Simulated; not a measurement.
Reactions of BClH₉NSi₃ (`BN([SiH2][SiH3])[SiH2]Cl`).

Computed with an electronic-structure code on PBE0-D4/def2-TZVP structures; ΔE is electronic, products minus reactants. CCSD(T)/CBS adds triple-zeta CCSD(T) − MP2 to the extrapolated MP2 energy (def2 sets, frozen cores). This one scheme is used for every species, atoms too. DFT in def2-TZVPP. No spin–orbit coupling; open shells (•) take unrestricted orbitals. Spin–orbit coupling would lower the free atoms: a little for B, Cl, Si. Bonds to Ge are less sure, by a few kJ/mol each and by 10 to 20 or more in all where they break to atoms, as the def2 sets lack core-valence functions. Scalar relativity is left out up to krypton. Each species was taken in one conformer, which may not be the lowest.

```
                                                                                 reaction  PBE-D4 (kJ/mol)  ωB97M-V (kJ/mol)  B2PLYP (kJ/mol)  CCSD(T)/CBS(def2) (kJ/mol)
    `BN([SiH2][SiH3])[SiH2]Cl` + `OC[SiH2]Cl` → `[SiH3]OC[SiH2]Cl` + `BN([SiH3])[SiH2]Cl`              -58               -89              -95                         -87
`BN([SiH2][SiH3])[SiH2]Cl` + `C=C[SiH](O)O` → `O[SiH](O)/C=C\[SiH2]Cl` + `BN[SiH2][SiH3]`               43                51               51                          55
                             `BN([SiH2][SiH3])[SiH2]Cl` → `BN([SiH3])[SiH2]Cl` + `[SiH2]`              253               228              227                         236
        `BN([SiH2][SiH3])[SiH2]Cl` + `O[SiH2]S` → `O[SiH2]S[SiH3]` + `BN([SiH3])[SiH2]Cl`              -48               -64              -63                         -62
                            `BN([SiH2][SiH3])[SiH2]Cl` + H₂ → `BN([SiH3])[SiH2]Cl` + SiH₄               -4               -25              -31                         -20
  `BN([SiH2][SiH3])[SiH2]Cl` + `O[CH2][GeH3]` → `BO[CH2][GeH3]` + `[SiH3][SiH2]N[SiH2]Cl`              -30               -29              -33                         -28
                                `BN([SiH2][SiH3])[SiH2]Cl` → B• + Cl• + 9 H• + N• + 3 Si•             4884              4919             4830                        4898
```

Largest T1 diagnostic: 0.014, for `[SiH2]`.

Wall-clock times of runs on species here (2 to 15 atoms): PBE-D4/def2-TZVPP single point (15 runs), 0.1 to 5.5 s each on 2 to 4 threads, plus one NVIDIA H100 GPU for 2 of the runs; B97M-V/def2-TZVPP single point (10 runs), 0.15 to 14 s each on 2 to 4 threads; PBE0-D4/def2-TZVP relaxation (15 runs), 0.15 s to 2.7 min each on 2 to 4 threads, plus one NVIDIA H100 GPU for 2 of the runs; PBE0-D4/def2-TZVP vibrational analysis (10 runs), 0.15 s to 6.3 min each on 2 to 4 threads. They ran on various AMD EPYC and Arm Neoverse processors (where recorded). Some hosts and some GPUs were shared, and the program was a development build.
